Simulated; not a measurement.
Energy profile

The step: CH₆OSi ([CH3][O][SiH3]) + HF → CH₅FOSi ([CH3][O][SiH2][F]) + H₂; bonds formed: Si1–F8, H2–H7; bonds broken: Si1–H2, H7–F8 (atoms numbered as in the saddle structure below).

```
11
angstrom
Si 0.6965 0.1629 0.8324
H 1.9532 -0.9848 0.7979
O -0.8768 -0.0684 0.5038
C -1.5479 0.1343 -0.7221
H 1.3124 1.4844 0.5991
H 0.6681 -0.0986 2.2945
H 1.8153 -0.8544 -0.1592
F 1.1877 -0.3377 -1.0289
H -1.1588 -0.5281 -1.4968
H -2.6049 -0.0785 -0.5577
H -1.4449 1.1689 -1.0630
```

Electronic energies by CCSD(T) at an estimated basis limit (MP2 extrapolated from triple and quadruple zeta, plus CCSD(T) − MP2 in triple zeta), on PBE0-D4/def2-TZVP structures; CH7FOSi, closed shell; no counterpoise correction. Program: an electronic-structure code. Basis: def2-TZVPP and def2-QZVPP. Cores are frozen in the correlated methods. Extrapolation: Hartree–Fock as exp(−7.88 √X), correlation as X^−2.97.

Problem. Give the profile in kcal/mol, counted from the separated reactants. (An estimate is asked for; the value comes from the calculation.)

Solution. Computed:
```
                                                                                                                  point  kcal/mol
    separated: CH6OSi (linked as [CH3][O][SiH3]; Si1, H2, O3, C4, H5, H6, H9, H10, H11; singlet) + HF (H7, F8; singlet)      0.00
                                                                                                        start structure     -2.29
                                                                                                                 saddle     28.48
                                                                                                          end structure    -33.01
separated: CH5FOSi (linked as [CH3][O][SiH2][F]; Si1, O3, C4, H5, H6, F8, H9, H10, H11; singlet) + H2 (H2, H7; singlet)    -32.38
```

The T1 diagnostic stays at or below 0.013.

For scale, one of the runs: CCSD(T)/def2-TZVPP, 233 basis functions, launched by `dft run in.yaml --threads 4 --pin off --events-out ev --progress --plain --max-ram 9574MiB`. Hardware: 4 CPU threads of an Arm Neoverse V1, shared host. Wall time 88 s; peak host memory 4.2 GiB.
